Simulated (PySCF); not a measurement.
Identify the unknown among the candidates.

All candidates are C6H4FNO2.

* 13C NMR: chemical shifts (computed TMS as zero) by class: 167.7 (1 C), 144.5 (1 C), 142.7 (1 C), 135.6 (1 C), 129.1 (1 C), 124.6 (1 C) ppm [GIAO B97-2/pcSseg-2]
* 1H NMR: chemical shifts (computed TMS as zero) by class: 8.65 (1 H), 7.83 (1 H), 7.43 (1 H), 7.41 (1 H) ppm [GIAO B97-2/pcSseg-2]
* NMR, other nuclei: isotropic shieldings of nuclei other than C and H, by class: -131 (1 N), -308 (2 O), 289 (1 F) ppm [GIAO B97-2/pcSseg-2]
* Rotational structure: rotational constants A, B, C: 2.333, 1.279, 0.836 GHz [PBE0-D3(BJ)/def2-TZVP]
* Dipole: 5.23 D [B97-2/pcSseg-2]

Gas-phase values; electronic properties from PySCF, density fitting. Levels stand in brackets. Isolated species at its PBE0-D3(BJ)/def2-TZVP geometry, gas phase. Each NMR value is the plain mean over a class of atoms that symmetry, rotation or inversion makes alike.

Question: Which candidate is it?
A. `O=[N+]([O-])c1cccc(F)c1`
B. `O=[N+]([O-])c1ccc(F)cc1`
C. `O=[N+]([O-])c1ccccc1F`

Answer: C. It is `O=[N+]([O-])c1ccccc1F`. Numbering: `[O:1]=[N+:2]([O-:3])[c:4]1[cH:5][cH:6][cH:7][cH:8][c:9]1[F:10]`. 6 carbons fall into 6 classes; from least to most shielded: aromatic C–F carbon [C9] (167.7 ppm), aromatic carbon bearing nitrogen [C4] (144.5 ppm), aromatic CH carbon [C7] (142.7 ppm), aromatic CH carbon [C5] (135.6 ppm), aromatic CH carbon [C6] (129.1 ppm), aromatic CH carbon [C8] (124.6 ppm). Hydrogen classes from least to most shielded: 1 H on an aromatic CH carbon, C5 (8.65 ppm), 1 H on an aromatic CH carbon, C7 (7.83 ppm), 1 H on an aromatic CH carbon, C6 (7.43 ppm), 1 H on an aromatic CH carbon, C8 (7.41 ppm). The other shieldings belong to: -131 ppm, nitro nitrogen [N2]; -308 ppm, nitro oxygen [O1/O3]; 289 ppm, aryl fluorine [F10]. The optimised geometry has point group C1 and is an asymmetric top.

The others, at the same levels:
- `O=[N+]([O-])c1cccc(F)c1` fails: its computed 13C shifts are 172.9 (1 C), 156.7 (1 C), 136.7 (1 C), 128.2 (1 C), 126.1 (1 C), 118.5 (1 C) ppm, 1H shifts are 8.51 (1 H), 8.42 (1 H), 7.72 (1 H), 7.59 (1 H) ppm and rotational constant A is 2.754 GHz (against 2.333 GHz).
- `O=[N+]([O-])c1ccc(F)cc1` fails: it has 4 carbon classes against 6; its computed 13C shifts are 177.3 (1 C), 150.5 (1 C), 134.7 (2 C), 121.5 (2 C) ppm, 1H shifts are 8.79 (2 H), 7.32 (2 H) ppm and rotational constant A is 4.013 GHz (against 2.333 GHz).

Each candidate is one conformer, not necessarily the lowest. Dipoles, sizes and rotational constants follow the conformer. The torsions of the flexible species, by atom-mapped SMILES:
- `[O:1]=[N+:2]([O-:3])[c:4]1[cH:5][cH:6][cH:7][cH:8][c:9]1[F:10]`: O1–N2–C4–C5 -19°
- `[O:1]=[N+:2]([O-:3])[c:4]1[cH:5][cH:6][cH:7][c:8]([F:9])[cH:10]1`: O1–N2–C4–C5 180°
- `[O:1]=[N+:2]([O-:3])[c:4]1[cH:5][cH:6][c:7]([F:8])[cH:9][cH:10]1`: O1–N2–C4–C5 -179°

Wall time of the runs with 14 atoms in the input: B97-2/pcSseg-2 NMR shielding (3 runs), 32 s to 2.1 min each; PBE0-D3(BJ)/def2-TZVP geometry optimisation (3 runs), 3.8 to 13 min each. They ran on 2 threads of various AMD EPYC and Intel Xeon processors. The times give a sense of scale, and aren't a controlled comparison. The hosts were shared with other jobs, which can slow a run.
